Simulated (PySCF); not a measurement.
PySCF input (HF/def2-TZVPD):

```python
from pyscf import gto, scf, dft

mol = gto.M(
    atom='''
    S     0.00303761   -0.00614235    0.36569188
    O     0.01672100    1.24449272   -0.34505602
    O    -0.02279623   -1.23220801   -0.38632774
    ''',
    basis='def2-tzvpd',
    charge=0,
    spin=0,
    verbose=4,
)

mf = scf.RHF(mol).density_fit(auxbasis='def2-universal-jkfit')
mf.conv_tol = 1e-9
mf.max_cycle = 100
mf.max_memory = 1500
mf.kernel()
if not mf.converged:
    mf = mf.newton()
    mf.kernel(mf.make_rdm1())
mf.analyze()
```

End of the output:

```
Extra cycle  E= -547.30365656055  delta_E= -8.98e-12  |g|= 1.45e-06  |ddm|= 3.74e-06
converged SCF energy = -547.30365656055
**** SCF Summaries ****
Total Energy =                        -547.303656560550166
Nuclear Repulsion Energy =             107.841245069630105
One-electron Energy =                 -969.315530455267890
Two-electron Energy =                  314.170628825087647
Two-electron Coulomb Energy =          355.679885009690736
DFT Exchange-Correlation Energy =      -41.509256184603089
HOMO-LUMO gap [eV] =                    13.684048287290338
**** MO energy ****
MO #1   energy= -92.1742399336441  occ= 2
MO #2   energy= -20.6275680867747  occ= 2
MO #3   energy= -20.6275381616127  occ= 2
MO #4   energy= -9.15560259888786  occ= 2
MO #5   energy= -6.83731616197046  occ= 2
MO #6   energy= -6.83692554630223  occ= 2
MO #7   energy= -6.83526496923475  occ= 2
MO #8   energy= -1.50101656005821  occ= 2
MO #9   energy= -1.39904855880909  occ= 2
MO #10  energy= -0.870656392033084 occ= 2
MO #11  energy= -0.699887722322664 occ= 2
MO #12  energy= -0.692911400134116 occ= 2
MO #13  energy= -0.663002439142926 occ= 2
MO #14  energy= -0.544690333499232 occ= 2
MO #15  energy= -0.522982738956888 occ= 2
MO #16  energy= -0.498483377168297 occ= 2
MO #17  energy= 0.00439612618492191 occ= 0
MO #18  energy= 0.055907968106116  occ= 0
MO #19  energy= 0.0633402736193612 occ= 0
MO #20  energy= 0.0664005070792427 occ= 0
MO #21  energy= 0.0694634998080008 occ= 0
MO #22  energy= 0.137579238060024  occ= 0
MO #23  energy= 0.148586540573398  occ= 0
MO #24  energy= 0.152702086230635  occ= 0
MO #25  energy= 0.15485847495892   occ= 0
MO #26  energy= 0.180040690301774  occ= 0
MO #27  energy= 0.194645331217449  occ= 0
MO #28  energy= 0.198011804373864  occ= 0
MO #29  energy= 0.207127355604137  occ= 0
MO #30  energy= 0.256616417239096  occ= 0
MO #31  energy= 0.285710690867977  occ= 0
MO #32  energy= 0.321479163838739  occ= 0
MO #33  energy= 0.331141758379781  occ= 0
MO #34  energy= 0.360360362971992  occ= 0
MO #35  energy= 0.373146982689448  occ= 0
MO #36  energy= 0.376075565183279  occ= 0
MO #37  energy= 0.451081992534365  occ= 0
MO #38  energy= 0.467956768988443  occ= 0
MO #39  energy= 0.502015166960947  occ= 0
MO #40  energy= 0.50500115756582   occ= 0
MO #41  energy= 0.53095565579867   occ= 0
MO #42  energy= 0.546614259548196  occ= 0
MO #43  energy= 0.555165106427568  occ= 0
MO #44  energy= 0.606095196565746  occ= 0
MO #45  energy= 0.608527887356887  occ= 0
MO #46  energy= 0.612879083813611  occ= 0
MO #47  energy= 0.634767484629887  occ= 0
MO #48  energy= 0.65431473136649   occ= 0
MO #49  energy= 0.701048108640968  occ= 0
MO #50  energy= 0.759312688946108  occ= 0
MO #51  energy= 0.767416477693221  occ= 0
MO #52  energy= 0.799984418606035  occ= 0
MO #53  energy= 0.92876106422848   occ= 0
MO #54  energy= 0.95358121926647   occ= 0
MO #55  energy= 0.95891966860534   occ= 0
MO #56  energy= 0.96877364675127   occ= 0
MO #57  energy= 0.97556169797431   occ= 0
MO #58  energy= 1.01901933325924   occ= 0
MO #59  energy= 1.0601610807325    occ= 0
MO #60  energy= 1.07072012078626   occ= 0
MO #61  energy= 1.14890619828319   occ= 0
MO #62  energy= 1.16519406625174   occ= 0
MO #63  energy= 1.20745072925733   occ= 0
MO #64  energy= 1.67921279692752   occ= 0
MO #65  energy= 1.69863727171262   occ= 0
MO #66  energy= 1.73511628492251   occ= 0
MO #67  energy= 1.76264317775064   occ= 0
MO #68  energy= 1.76424797843754   occ= 0
MO #69  energy= 1.78909124106919   occ= 0
MO #70  energy= 1.87174051462532   occ= 0
MO #71  energy= 1.93779392787451   occ= 0
MO #72  energy= 1.97921007467702   occ= 0
MO #73  energy= 1.98198799293532   occ= 0
MO #74  energy= 1.99457349189843   occ= 0
MO #75  energy= 2.06857975615443   occ= 0
MO #76  energy= 2.09282751442212   occ= 0
MO #77  energy= 2.11834997529428   occ= 0
MO #78  energy= 2.22258927581788   occ= 0
MO #79  energy= 2.29488256689491   occ= 0
MO #80  energy= 2.30158938177506   occ= 0
MO #81  energy= 2.50917659619966   occ= 0
MO #82  energy= 2.60187957014438   occ= 0
MO #83  energy= 2.63484445149821   occ= 0
MO #84  energy= 2.64168466727155   occ= 0
MO #85  energy= 2.65598833143949   occ= 0
MO #86  energy= 2.79678961192068   occ= 0
MO #87  energy= 2.82413362265365   occ= 0
MO #88  energy= 2.90346002764409   occ= 0
MO #89  energy= 3.28051746673497   occ= 0
MO #90  energy= 3.31077263013952   occ= 0
MO #91  energy= 3.33986088442258   occ= 0
MO #92  energy= 3.433371501814     occ= 0
MO #93  energy= 3.47257421896781   occ= 0
MO #94  energy= 3.4984313271901    occ= 0
MO #95  energy= 3.96640478712902   occ= 0
MO #96  energy= 4.45884619326758   occ= 0
MO #97  energy= 5.51942156496576   occ= 0
MO #98  energy= 5.52989586726479   occ= 0
MO #99  energy= 5.53279024135743   occ= 0
MO #100 energy= 5.53441143920068   occ= 0
MO #101 energy= 5.54438837138042   occ= 0
MO #102 energy= 5.61555131376277   occ= 0
MO #103 energy= 5.65049862831153   occ= 0
MO #104 energy= 5.68960984174094   occ= 0
MO #105 energy= 5.77130878382752   occ= 0
MO #106 energy= 5.89545566467074   occ= 0
MO #107 energy= 5.91275296977815   occ= 0
MO #108 energy= 6.06186927756919   occ= 0
MO #109 energy= 6.07725181307563   occ= 0
MO #110 energy= 6.19199317485453   occ= 0
MO #111 energy= 6.86149201017489   occ= 0
MO #112 energy= 6.87851030497401   occ= 0
MO #113 energy= 6.89422203980031   occ= 0
MO #114 energy= 6.91078455287323   occ= 0
MO #115 energy= 7.13534475923789   occ= 0
MO #116 energy= 7.13830211844206   occ= 0
MO #117 energy= 7.20703297535254   occ= 0
MO #118 energy= 7.25371327513388   occ= 0
MO #119 energy= 7.44892325869496   occ= 0
MO #120 energy= 7.56583939257656   occ= 0
MO #121 energy= 9.46292778352235   occ= 0
MO #122 energy= 9.91354831104167   occ= 0
MO #123 energy= 10.477905816715    occ= 0
MO #124 energy= 22.181490918313    occ= 0
MO #125 energy= 45.1144251305522   occ= 0
MO #126 energy= 45.2736280025041   occ= 0
 ** Mulliken pop on meta-lowdin orthogonal AOs  **
 ** Mulliken pop  **
pop of  0 S 1s            2.00000
pop of  0 S 2s            1.99996
pop of  0 S 3s            1.57630
pop of  0 S 4s            0.02793
pop of  0 S 5s            0.00053
pop of  0 S 6s            0.00068
pop of  0 S 2px           1.99996
pop of  0 S 2py           1.99998
pop of  0 S 2pz           1.99998
pop of  0 S 3px           0.81541
pop of  0 S 3py           0.67264
pop of  0 S 3pz           1.16050
pop of  0 S 4px           0.00896
pop of  0 S 4py           0.01855
pop of  0 S 4pz           0.01270
pop of  0 S 5px           0.00001
pop of  0 S 5py           0.00869
pop of  0 S 5pz           0.00120
pop of  0 S 6px           0.00008
pop of  0 S 6py           0.00015
pop of  0 S 6pz           0.00018
pop of  0 S 7px           0.00001
pop of  0 S 7py           0.00002
pop of  0 S 7pz           0.00002
pop of  0 S 3dxy          0.05880
pop of  0 S 3dyz          0.02461
pop of  0 S 3dz^2         0.02782
pop of  0 S 3dxz          0.01028
pop of  0 S 3dx2-y2       0.03416
pop of  0 S 4dxy          0.00113
pop of  0 S 4dyz          0.00341
pop of  0 S 4dz^2         0.00143
pop of  0 S 4dxz          0.00026
pop of  0 S 4dx2-y2       0.00204
pop of  0 S 5dxy          0.00001
pop of  0 S 5dyz          0.00249
pop of  0 S 5dz^2         0.00022
pop of  0 S 5dxz          0.00003
pop of  0 S 5dx2-y2       0.00117
pop of  0 S 4f-3          0.00168
pop of  0 S 4f-2          0.00073
pop of  0 S 4f-1          0.00215
pop of  0 S 4f+0          0.00052
pop of  0 S 4f+1          0.00000
pop of  0 S 4f+2          0.00167
pop of  0 S 4f+3          0.00147
pop of  1 O 1s            1.99999
pop of  1 O 2s            1.77920
pop of  1 O 3s            0.00737
pop of  1 O 4s            0.00561
pop of  1 O 5s            0.00168
pop of  1 O 6s            0.00065
pop of  1 O 2px           1.52855
pop of  1 O 2py           1.57791
pop of  1 O 2pz           1.78157
pop of  1 O 3px           0.00498
pop of  1 O 3py           0.00423
pop of  1 O 3pz           0.00554
pop of  1 O 4px           0.00369
pop of  1 O 4py           0.00367
pop of  1 O 4pz           0.00446
pop of  1 O 5px           0.00038
pop of  1 O 5py           0.00214
pop of  1 O 5pz           0.00084
pop of  1 O 3dxy          0.00750
pop of  1 O 3dyz          0.01220
pop of  1 O 3dz^2         0.00558
pop of  1 O 3dxz          0.00327
pop of  1 O 3dx2-y2       0.00838
pop of  1 O 4dxy          0.00057
pop of  1 O 4dyz          0.00148
pop of  1 O 4dz^2         0.00105
pop of  1 O 4dxz          0.00088
pop of  1 O 4dx2-y2       0.00099
pop of  1 O 5dxy          0.00073
pop of  1 O 5dyz          0.00084
pop of  1 O 5dz^2         0.00040
pop of  1 O 5dxz          0.00022
pop of  1 O 5dx2-y2       0.00047
pop of  1 O 4f-3          0.00034
pop of  1 O 4f-2          0.00038
pop of  1 O 4f-1          0.00058
pop of  1 O 4f+0          0.00032
pop of  1 O 4f+1          0.00001
pop of  1 O 4f+2          0.00076
pop of  1 O 4f+3          0.00031
pop of  2 O 1s            1.99999
pop of  2 O 2s            1.77920
pop of  2 O 3s            0.00737
pop of  2 O 4s            0.00561
pop of  2 O 5s            0.00168
pop of  2 O 6s            0.00065
pop of  2 O 2px           1.52849
pop of  2 O 2py           1.58612
pop of  2 O 2pz           1.77343
pop of  2 O 3px           0.00498
pop of  2 O 3py           0.00446
pop of  2 O 3pz           0.00531
pop of  2 O 4px           0.00369
pop of  2 O 4py           0.00358
pop of  2 O 4pz           0.00454
pop of  2 O 5px           0.00038
pop of  2 O 5py           0.00207
pop of  2 O 5pz           0.00090
pop of  2 O 3dxy          0.00717
pop of  2 O 3dyz          0.01246
pop of  2 O 3dz^2         0.00576
pop of  2 O 3dxz          0.00360
pop of  2 O 3dx2-y2       0.00793
pop of  2 O 4dxy          0.00053
pop of  2 O 4dyz          0.00149
pop of  2 O 4dz^2         0.00109
pop of  2 O 4dxz          0.00092
pop of  2 O 4dx2-y2       0.00094
pop of  2 O 5dxy          0.00073
pop of  2 O 5dyz          0.00081
pop of  2 O 5dz^2         0.00045
pop of  2 O 5dxz          0.00023
pop of  2 O 5dx2-y2       0.00046
pop of  2 O 4f-3          0.00031
pop of  2 O 4f-2          0.00040
pop of  2 O 4f-1          0.00062
pop of  2 O 4f+0          0.00031
pop of  2 O 4f+1          0.00001
pop of  2 O 4f+2          0.00077
pop of  2 O 4f+3          0.00028
 ** Mulliken atomic charges  **
charge of    0S =      1.51948
charge of    1O =     -0.75974
charge of    2O =     -0.75974
Dipole moment(X, Y, Z, Debye):  0.01711, -0.03461,  2.06036
```
